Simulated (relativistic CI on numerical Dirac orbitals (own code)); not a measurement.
# Inner-shell lines of Tm XXXVI

Calculated at this level of theory: Dirac-Coulomb-Breit CI, KLI orbitals optimised for each configuration, model QED, valence Slater integrals scaled by 0.85 (own radial code, finite nucleus).

Configuration list (outside the closed core [Ar]): 3d10 4s2 4p4, 3d9 4s2 4p5, 3d9 4s2 4p4 4f, 3d9 4s2 4p4 5p, 3d10 4s 4p5, 3d9 4s 4p5 4f, 3d9 4s 4p5 5p. Levels of other configurations are missing.

The table holds the strongest lines. The upper levels have an inner-shell vacancy. Auger decay, open to those above the ionisation limit, is not computed, and radiative decays to configurations outside the model are missing too. Absolute energies can be off by a few tenths of a per cent, and at this charge the scaling can make term splittings too narrow, so close lines can change order. LS names give the leading component, which can be well under half, for lower levels too. Brackets number the levels in order of energy.

```tsv
E (eV)	Upper	Lower	A (s⁻¹)	gA (s⁻¹)
1675.42	3d9 4s2 4p4 4f 3D°_3 [81]	3d10 4s2 4p4 3P_2 [1]	4.20e+13	2.94e+14
1676.26	3d9 4s 4p5 4f 3F_2 [380]	3d10 4s 4p5 1P°_1 [7]	7.29e+13	3.65e+14
1676.33	3d9 4s2 4p4 4f 3G°_3 [215]	3d10 4s2 4p4 1D_2 [4]	7.06e+13	4.94e+14
1676.42	3d9 4s2 4p4 4f 3F°_2 [84]	3d10 4s2 4p4 3P_2 [1]	6.39e+13	3.20e+14
1676.78	3d9 4s 4p5 4f 3F_3 [361]	3d10 4s 4p5 3P°_2 [6]	3.59e+13	2.51e+14
1676.84	3d9 4s2 4p4 4f 3D°_2 [211]	3d10 4s2 4p4 3P_1 [3]	4.87e+13	2.44e+14
1676.86	3d9 4s2 4p4 4f 3P°_1 [216]	3d10 4s2 4p4 1D_2 [4]	7.02e+13	2.11e+14
1676.95	3d9 4s 4p5 4f 3D_1 [382]	3d10 4s 4p5 1P°_1 [7]	7.05e+13	2.12e+14
1677.51	3d9 4s 4p5 4f 3F_2 [492]	3d10 4s 4p5 3P°_1 [9]	7.46e+13	3.73e+14
1677.67	3d9 4s 4p5 4f 3D_1 [493]	3d10 4s 4p5 3P°_1 [9]	7.67e+13	2.30e+14
1677.70	3d9 4s 4p5 4f 3D_2 [364]	3d10 4s 4p5 3P°_2 [6]	4.17e+13	2.08e+14
1677.75	3d9 4s2 4p4 4f 3D°_1 [293]	3d10 4s2 4p4 3P_0 [5]	7.84e+13	2.35e+14
1678.15	3d9 4s2 4p4 4f 3D°_2 [217]	3d10 4s2 4p4 1D_2 [4]	7.36e+13	3.68e+14
1723.03	3d9 4s2 4p4 4f 3P°_1 [139]	3d10 4s2 4p4 3P_2 [1]	2.20e+14	6.61e+14
1723.25	3d9 4s2 4p4 4f 3D°_3 [141]	3d10 4s2 4p4 3P_2 [1]	1.05e+14	7.35e+14
1723.63	3d9 4s 4p5 4f 3P_0 [465]	3d10 4s 4p5 1P°_1 [7]	2.11e+14	2.11e+14
1723.64	3d9 4s2 4p4 4f 3P°_0 [274]	3d10 4s2 4p4 3P_1 [3]	2.14e+14	2.14e+14
1723.69	3d9 4s2 4p4 4f 3D°_3 [144]	3d10 4s2 4p4 3P_2 [1]	3.26e+13	2.28e+14
1723.75	3d9 4s2 4p4 4f 1F°_3 [277]	3d10 4s2 4p4 1D_2 [4]	2.19e+14	1.53e+15
1723.75	3d9 4s2 4p4 4f 1P°_1 [183]	3d10 4s2 4p4 1S_0 [2]	1.49e+14	4.47e+14
1723.95	3d9 4s2 4p4 4f 3P°_2 [145]	3d10 4s2 4p4 3P_2 [1]	1.71e+14	8.54e+14
1724.00	3d9 4s 4p5 4f 3P_1 [438]	3d10 4s 4p5 3P°_2 [6]	1.67e+14	5.00e+14
1724.15	3d9 4s 4p5 4f 3P_1 [467]	3d10 4s 4p5 1P°_1 [7]	8.96e+13	2.69e+14
1724.22	3d9 4s2 4p4 4f 3F°_3 [148]	3d10 4s2 4p4 3P_2 [1]	5.95e+13	4.16e+14
1724.41	3d9 4s 4p5 4f 1D_2 [469]	3d10 4s 4p5 1P°_1 [7]	1.92e+14	9.60e+14
1724.46	3d9 4s 4p5 4f 3P_2 [439]	3d10 4s 4p5 3P°_2 [6]	1.33e+14	6.65e+14
1724.53	3d9 4s 4p5 4f 3D_3 [440]	3d10 4s 4p5 3P°_2 [6]	1.73e+14	1.21e+15
1724.86	3d9 4s2 4p4 4f 3D°_1 [275]	3d10 4s2 4p4 3P_1 [3]	1.87e+14	5.60e+14
1725.11	3d9 4s2 4p4 4f 3D°_2 [276]	3d10 4s2 4p4 3P_1 [3]	1.97e+14	9.87e+14
1725.16	3d9 4s 4p5 4f 3D_1 [471]	3d10 4s 4p5 1P°_1 [7]	1.03e+14	3.08e+14
1725.45	3d9 4s2 4p4 4f 1P°_1 [279]	3d10 4s2 4p4 1D_2 [4]	1.21e+14	3.63e+14
1726.06	3d9 4s2 4p4 4f 3D°_1 [388]	3d10 4s2 4p4 3P_0 [5]	2.27e+14	6.82e+14
1726.17	3d9 4s2 4p4 4f 1D°_2 [280]	3d10 4s2 4p4 1D_2 [4]	2.12e+14	1.06e+15
1726.57	3d9 4s 4p5 4f 3D_2 [448]	3d10 4s 4p5 3P°_2 [6]	5.30e+13	2.65e+14
1726.67	3d9 4s2 4p4 4f 1P°_1 [281]	3d10 4s2 4p4 1D_2 [4]	8.82e+13	2.65e+14
```

Timing: the run behind this took 1.2 s (wall time) on one thread (processor not recorded).
